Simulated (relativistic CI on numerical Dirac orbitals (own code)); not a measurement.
Method of calculation: Dirac-Coulomb-Breit CI, separate exchange-only KLI orbitals for each configuration, model QED (radiative potential, 1s self-energy scaled to tabulated hydrogen-like ionisation energies), unscaled Slater integrals (own radial code, finite nucleus).

CI space (outside the closed core [Ar] 3d10): 4s²4p⁴, 4s4p⁵, 4s²4p³4d, 4p⁶, 4s²4p³4f, 4s4p⁴4d, 4s4p⁴4f, 4s²4p²4d4f, 4p⁵4d, 4s4p³4d², 4p⁵4f, 4s4p³4f², 4p⁴4d4f, 4s²4p³5s, 4s²4p²4f5s, 4s²4p³5p, 4p⁵5s, 4s4p³4d5s, 4s²4p³5d, 4s4p⁴5s, 4s²4p³5f, 4s4p⁴5p, 4s²4p³5g, 4p⁴4f5s, 4s4p⁴5d, 4s4p⁴5f, 4s²4p³6s, 4s²4p²4d², 4s²4p4d³, 4s²4p4d²4f, 4s4p²4d³, 4s4p²4d²4f, 4s²4p4d²5s, 4s²4p²4f², 4s²4p4d4f², 4s²4p4f³, 4s4p²4d4f², 4s4p²4f³, 4s²4p4f²5s, 4s²4p²5s², 4s²4p4d5s², 4s²4p4f5s², 4s4p²4d5s², 4s4p²4f5s². Double excitations out of closed p, d and f shells are left out; levels of such configurations are missing from the list, as are those of other unlisted configurations, and high levels can miss mixing partners. These lack a partner that the ground configuration has and come out too high: 4s²4p³5p, 4s²4p³5d, 4s4p⁴5s, 4s²4p³5f, 4s4p⁴5p.

At this charge energies of transitions that change n are usually good to better than 1 %, and those within a shell (Δn = 0) to a few per cent.

Outline of the computed level scheme of Ac LVI. Lowest level of each configuration: 4s²4p⁴ ³P2 at 0.000 eV; 4s²4p³4d ³D°2 at 207.643 eV; 4s4p⁵ ³P°2 at 397.344 eV; 4s²4p²4d² ³F2 at 422.006 eV; 4s²4p³4f ³G3 at 506.142 eV.

Some strong electric-dipole decays among the lowest 45 levels: 4s²4p³4d ³S°1 → 4s²4p⁴ ³P2 (7.4e+12 s⁻¹); 4s²4p³4d ³P°2 → 4s²4p⁴ ³P2 (6.4e+12 s⁻¹); 4s²4p³4d ³D°1 → 4s²4p⁴ ¹S0 (6.3e+12 s⁻¹); 4s²4p³4d ³D°3 → 4s²4p⁴ ³P2 (5.5e+12 s⁻¹); 4s4p⁵ ¹P°1 → 4s²4p⁴ ³P2 (1.7e+12 s⁻¹); 4s4p⁵ ³P°2 → 4s²4p⁴ ³P2 (1.4e+12 s⁻¹); 4s²4p³4d ³D°3 → 4s²4p⁴ ³P2 (1.2e+12 s⁻¹); 4s4p⁵ ¹P°1 → 4s²4p⁴ ¹S0 (8.1e+11 s⁻¹).

LS names give the leading component of a level, which can be under half, so a name can repeat, a term be missing and a line seem to break the LS rules.

Time and hardware: the calculation behind this took 16 s of wall time on one thread of Intel Xeon 6975P-C (Granite Rapids). The host was shared with other jobs, which can slow a run.
